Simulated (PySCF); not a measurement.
## Telling isomers of C$_{5}$H$_{6}$F$_{4}$Si apart by NMR

Method: geometry: GFN2-xTB, shielding tensors at PBE0/pcSseg-1 (GIAO), in PySCF (isolated molecule, relativity neglected, equivalent nuclei averaged, single conformer).

δ = σ(ref) − σ, references computed at the same level: 1H (σ = 31.72 ppm), 13C (σ = 186.93 ppm) vs TMS. Splittings of carbon signals by F and P are missing where no couplings were computed. Where no couplings were computed, multiplicities follow the n + 1 count of equivalent neighbours, and m marks all less simple cases (inequivalent or close neighbours, rings, F or P nearby). Shifts are as computed. Against solution values, carbons near 30 ppm lie about +3 ppm off and those near 130 ppm about +5 ppm. Of 1309 compounds with measured shifts, 239 miss one by over three times the rms of a fit or turn the order of signals round; such compounds aren't used in these exercises.

(1) Tabulate the signals of `F/C=C1/C[C@@H](C(F)(F)F)[SiH2]1`, `C=C[Si@@H]1C[C@@]1(F)C(F)(F)F`, `FC(F)=C(F)[C@@H]1C[C@H](F)[SiH2]1`, `F/C=C1\C[C@H](C(F)(F)F)[SiH2]1` and their relative energies.

(2) What is the quickest way to tell F/C=C1/C[C@@H](C(F)(F)F)[SiH2]1 from F/C=C1\C[C@H](C(F)(F)F)[SiH2]1?

(3) What is the quickest way to tell F/C=C1/C[C@@H](C(F)(F)F)[SiH2]1 from C=C[Si@@H]1C[C@@]1(F)C(F)(F)F?

(4) What is the quickest way to tell C=C[Si@@H]1C[C@@]1(F)C(F)(F)F from FC(F)=C(F)[C@@H]1C[C@H](F)[SiH2]1?

Answers

(1) 
| SMILES | carbon types | δC | δH | E rel. (kcal/mol) |
| --- | --- | --- | --- | --- |
| F/C=C1/C[C@@H](C(F)(F)F)[SiH2]1 | 2×C 2×CH 1×CH2 | 165.1, 138.8, 118.3, 29.8, 28.0 | 7.20 (m, 1H), 5.29 (m, 1H), 5.18 (m, 1H), 3.14 (m, 1H), 3.08 (m, 1H), 2.44 (m, 1H) | 0.8 |
| C=C[Si@@H]1C[C@@]1(F)C(F)(F)F | 2×C 1×CH 2×CH2 | 148.8, 135.8, 135.5, 86.6, 11.6 | 6.78 (m, 1H), 6.57 (m, 1H), 6.29 (m, 1H), 3.93 (m, 1H), 1.46 (m, 1H), 1.34 (m, 1H) | 18.0 |
| FC(F)=C(F)[C@@H]1C[C@H](F)[SiH2]1 | 2×C 2×CH 1×CH2 | 165.1, 138.2, 86.8, 37.7, 18.5 | 5.37 (m, 1H), 5.08 (m, 1H), 4.92 (m, 1H), 3.10 (m, 1H), 3.04 (m, 1H), 2.41 (m, 1H) | 29.8 |
| F/C=C1\C[C@H](C(F)(F)F)[SiH2]1 | 2×C 2×CH 1×CH2 | 162.5, 138.8, 116.0, 29.5, 29.3 | 6.60 (m, 1H), 5.28 (m, 1H), 5.17 (m, 1H), 3.29 (m, 1H), 3.27 (m, 1H), 2.46 (m, 1H) | 0.0 |

Energies are electronic energies at PBE0/pcSseg-1 on these geometries, without zero-point or thermal terms, each for the one conformer computed, which needn't be the lowest.

(2) Both give the same number of carbon signals, with the same numbers of each carbon type, so the positions decide. The first has an alkene CH at 165.1 ppm, the second an alkene CH at 162.5 ppm. In the proton spectra the most deshielded non-exchanging signals are 7.20 (m, 1H) and 6.60 (m, 1H).

(3) Both give the same number of carbon signals, but DEPT or the intensities differ. The first has an sp3 CH bonded to Si at 29.8 ppm, the second a terminal =CH2 carbon at 148.8 ppm. Their most deshielded carbons lie at 165.1 and 148.8 ppm. In the proton spectra the most deshielded non-exchanging signals are 7.20 (m, 1H) and 6.78 (m, 1H).

(4) Both give the same number of carbon signals, but DEPT or the intensities differ. The first has a terminal =CH2 carbon at 148.8 ppm, the second an allylic sp3 CH bonded to Si at 18.5 ppm. Their most deshielded carbons lie at 148.8 and 165.1 ppm. In the proton spectra the most deshielded non-exchanging signals are 6.78 (m, 1H) and 5.37 (m, 1H).

Run times: 4 timed runs behind this (PBE0/pcSseg-1 NMR shielding; inputs of 16 atoms) needed 70 to 85 s of wall time each, on one thread of Arm Neoverse N1. The hosts were shared, so the times are rough.
